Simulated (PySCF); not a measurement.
# SMILES C[SiH2][C@@H]1CN[Si@H]1[AsH2], C3H12AsNSi2

Molfile (atoms numbered from 1):
```
C3H12AsNSi2
     RDKit          3D

 19 19  0  0  0  0  0  0  0  0999 V2000
    2.3876    0.9347   -0.4473 C   0  0  0  0  0  0  0  0  0  0  0  0
    1.6181    0.2175    1.1313 Si  0  0  0  0  0  4  0  0  0  0  0  0
   -0.0579   -0.5745    0.7674 C   0  0  2  0  0  0  0  0  0  0  0  0
   -0.0747   -1.6936   -0.2798 C   0  0  0  0  0  0  0  0  0  0  0  0
   -1.2798   -1.2902   -0.9777 N   0  0  0  0  0  0  0  0  0  0  0  0
   -1.4032    0.2918   -0.2950 Si  0  0  1  0  0  4  0  0  0  0  0  0
   -3.5159    0.7016    0.5778 As  0  0  0  0  0  3  0  0  0  0  0  0
    2.5296    0.1693   -1.2048 H   0  0  0  0  0  0  0  0  0  0  0  0
    1.7625    1.7108   -0.8778 H   0  0  0  0  0  0  0  0  0  0  0  0
    3.3594    1.3723   -0.2406 H   0  0  0  0  0  0  0  0  0  0  0  0
    2.5314   -0.7973    1.6834 H   0  0  0  0  0  0  0  0  0  0  0  0
    1.4307    1.2910    2.1190 H   0  0  0  0  0  0  0  0  0  0  0  0
   -0.4861   -0.9417    1.7020 H   0  0  0  0  0  0  0  0  0  0  0  0
   -0.1670   -2.7017    0.1373 H   0  0  0  0  0  0  0  0  0  0  0  0
    0.8101   -1.6720   -0.9263 H   0  0  0  0  0  0  0  0  0  0  0  0
   -1.4772   -1.6819   -1.8853 H   0  0  0  0  0  0  0  0  0  0  0  0
   -0.8335    1.4022   -1.0997 H   0  0  0  0  0  0  0  0  0  0  0  0
   -3.1429    2.1244    0.8801 H   0  0  0  0  0  0  0  0  0  0  0  0
   -4.0011    1.1464   -0.7715 H   0  0  0  0  0  0  0  0  0  0  0  0
  1  2  1  0
  2  3  1  0
  3  4  1  0
  4  5  1  0
  5  6  1  0
  6  7  1  0
  6  3  1  0
  1  8  1  0
  1  9  1  0
  1 10  1  0
  2 11  1  0
  2 12  1  0
  3 13  1  1
  4 14  1  0
  4 15  1  0
  5 16  1  0
  6 17  1  6
  7 18  1  0
  7 19  1  0
M  END
```

Theory: PySCF, TDDFT wB97X-D/def2-SVPD circular dichroism and optical rotation, one conformer, gas phase. Geometry: GFN2-xTB.

The molecule is flexible and this is one conformer; a measurement averages over conformers. The calculation is non-relativistic, which matters for the atoms heavier than Zn.

**Question.** Draw the ECD and absorption spectra from the lowest 12 states, each a Gaussian of half-width 0.2 eV at 1/e height.

**Answer.** 
| E (eV) | λ (nm) | Δε (L mol⁻¹ cm⁻¹) | ε (L mol⁻¹ cm⁻¹) |
| --- | --- | --- | --- |
| 4.89 | 253 | -0.04 | 0.628 |
| 4.99 | 248 | -0.38 | 5.96 |
| 5.09 | 243 | -2.17 | 34.3 |
| 5.19 | 239 | -7.58 | 120 |
| 5.29 | 234 | -16.05 | 254 |
| 5.39 | 230 | -20.61 | 326 |
| 5.49 | 226 | -16.05 | 254 |
| 5.59 | 222 | -7.58 | 120 |
| 5.69 | 218 | -2.17 | 34.7 |
| 5.79 | 214 | -0.36 | 11.5 |
| 5.89 | 210 | +0.31 | 55.8 |
| 5.99 | 207 | +2.88 | 362 |
| 6.09 | 204 | +13.50 | 1520 |
| 6.19 | 200 | +37.02 | 3990 |
| 6.29 | 197 | +60.03 | 6550 |
| 6.39 | 194 | +55.63 | 7080 |
| 6.49 | 191 | +22.87 | 6350 |
| 6.59 | 188 | -9.03 | 7260 |
| 6.69 | 185 | -19.17 | 10300 |
| 6.79 | 183 | -11.55 | 13600 |
| 6.89 | 180 | -1.16 | 15900 |
| 6.99 | 177 | +3.82 | 17300 |
| 7.09 | 175 | +5.31 | 19600 |
| 7.19 | 172 | +8.14 | 24100 |
| 7.29 | 170 | +15.71 | 26700 |
| 7.39 | 168 | +30.45 | 22900 |

Δε uses R in velocity form, ε uses f in length form. Only the states computed contribute, so the short-wavelength end is incomplete.

The sign of the CD band at 173 nm isn't settled: the length form gives the opposite one.

Timing: the PySCF run behind this (19 atoms in its input) took 3.3 min on one thread of Intel Xeon Platinum 8375C, with a peak memory of 1.2 GiB. The host was shared with other jobs.
